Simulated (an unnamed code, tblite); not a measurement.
Spin states of RuCp(CO)2(eta1-allyl) (C₁₀H₁₀O₂Ru), formally d⁶, each relaxed with PBE-D4/def2-SVP in the unnamed code. Electronic energies in the gas phase.

In the def2 sets Ru takes a core potential; there is no spin–orbit coupling. The xTB rows come from tblite. B3LYP takes the VWN-RPA correlation. Correlated methods freeze 12 core orbitals; core or outer-core shells of Ru are correlated, in sets that lack core-valence functions. Single mean-field runs in def2-TZVP are fitted with def2-universal-jkfit. In the triplet geometry the species has come apart into loosely held pieces.

Singlet geometry:

Cartesian coordinates in Å:
```
Ru 0.1813 0.2969 -0.5434
C 2.0137 1.4235 -1.3305
C 2.1470 0.0491 -1.6892
C 2.2282 -0.7260 -0.4703
C 2.1571 0.1861 0.6296
C 2.0110 1.5125 0.1131
H 1.9364 2.2674 -2.0267
H 2.1918 -0.3507 -2.7095
H 2.3581 -1.8125 -0.4020
H 2.1804 -0.0886 1.6913
H 1.9476 2.4337 0.7043
C -0.8564 -0.9576 -1.4306
O -1.4671 -1.7602 -2.0148
C -1.1024 1.6081 -0.8044
O -1.8652 2.4700 -0.9989
C -0.7773 -0.2860 1.3114
C -2.2534 -0.4054 1.2746
C -2.9532 -1.5596 1.2878
H -0.4588 0.5078 2.0181
H -0.3046 -1.2476 1.5977
H -2.8159 0.5457 1.2146
H -2.4453 -2.5382 1.3368
H -4.0531 -1.5682 1.2411
```

Triplet geometry:

```xyz
23

Ru   -0.519   -0.500   -0.485
C     0.325   -2.386   -1.427
C    -0.356   -2.750   -0.224
C     0.332   -2.123    0.883
C     1.455   -1.406    0.359
C     1.436   -1.533   -1.067
H     0.059   -2.707   -2.441
H    -1.237   -3.399   -0.152
H     0.069   -2.226    1.942
H     2.175   -0.820    0.944
H     2.167   -1.104   -1.763
C    -2.204   -0.175    0.241
O    -3.278   -0.048    0.685
C    -0.922    0.528   -1.983
O    -1.170    1.121   -2.960
C     1.413    2.103    0.973
C     0.198    2.578    0.477
C    -0.986    2.685    1.208
H     2.311    2.061    0.340
H     1.502    1.759    2.017
H     0.175    2.914   -0.576
H    -1.035    2.362    2.261
H    -1.910    3.066    0.748
```

Run but left out: HF/STO-3G, HF/def2-TZVP, BHLYP-D4/def2-TZVP (singlet: restricted singlet, unstable in another Hartree–Fock run and untested here); MP2/def2-TZVP (triplet: ⟨S²⟩ 2.24, where a pure state has 2.00).

Only these spin states were relaxed. A quintet, which d6 allows, wasn't run and may lie lower. The triplet has fallen apart into loose fragments. The triplet has other bonds than the singlet, so the gap mixes isomer and spin.

**Question.** Estimate which spin state lies lowest at each of these levels, and by how much: GFN1-xTB; GFN2-xTB; PBE-D4/def2-TZVP; BLYP-D4/def2-TZVP; r2SCAN-D4/def2-TZVP; B3LYP-D4/def2-TZVP; PBE0-D4/def2-TZVP; RPA@PBE/def2-TZVP.

**Answer.** 
| level | triplet − singlet (kJ/mol) | lowest of these | remarks |
| --- | --- | --- | --- |
| GFN1-xTB | 167.1 | singlet | – |
| GFN2-xTB | 209.5 | singlet | – |
| PBE-D4/def2-TZVP | 177.8 | singlet | – |
| BLYP-D4/def2-TZVP | 162.9 | singlet | restricted SCF unstable in HF (singlet) |
| r2SCAN-D4/def2-TZVP | 158.1 | singlet | restricted SCF unstable in HF (singlet) |
| B3LYP-D4/def2-TZVP | 156.4 | singlet | restricted SCF unstable in HF (singlet) |
| PBE0-D4/def2-TZVP | 165.2 | singlet | restricted SCF unstable in HF (singlet) |
| RPA@PBE/def2-TZVP | 188.1 | singlet | – |

Change of the triplet − singlet gap on mixing in exact exchange, in kJ/mol: PBE to PBE0 (25 % exact exchange) -12.6; BLYP to B3LYP (20 % exact exchange) -6.5. The xTB methods have no spin-polarisation term.

| state | donor atoms | mean metal–ligand distance (Å) | range (Å) | Mulliken spin on the metal (PBE0) |
| --- | --- | --- | --- | --- |
| singlet | 8 | 2.167 | 1.85–2.30 | 0 |
| triplet | 7 | 2.167 | 1.86–2.33 | 0.80 |

⟨S²⟩ at PBE0-D4/def2-TZVP: singlet 0.00 (pure 0.00), triplet 2.04 (pure 2.00).

Time and hardware: 18 timed runs behind this (inputs of 23 atoms), on 1 to 2 threads of AMD EPYC 7R13, plus one NVIDIA H100 GPU for 14 of the runs. Of these: PBE-D4/def2-TZVP single point in the unnamed code (2 runs), 2.8 to 3.4 s each on one NVIDIA H100 GPU, with 2 threads; PBE0-D4/def2-TZVP single point in the unnamed code (2 runs), 3.1 to 3.4 s each on one NVIDIA H100 GPU, with 2 threads; BLYP-D4/def2-TZVP single point in the unnamed code (2 runs), 2.7 to 4.9 s each on one NVIDIA H100 GPU, with 2 threads; B3LYP-D4/def2-TZVP single point in the unnamed code (2 runs), 2.3 to 6 s each on one NVIDIA H100 GPU, with 2 threads; PBE-D4/def2-SVP relaxation in the unnamed code (2 runs), 20 to 32 s each on one NVIDIA H100 GPU, with 2 threads. The hosts and some GPUs were shared, so the times are rough. The unnamed code was a development build.
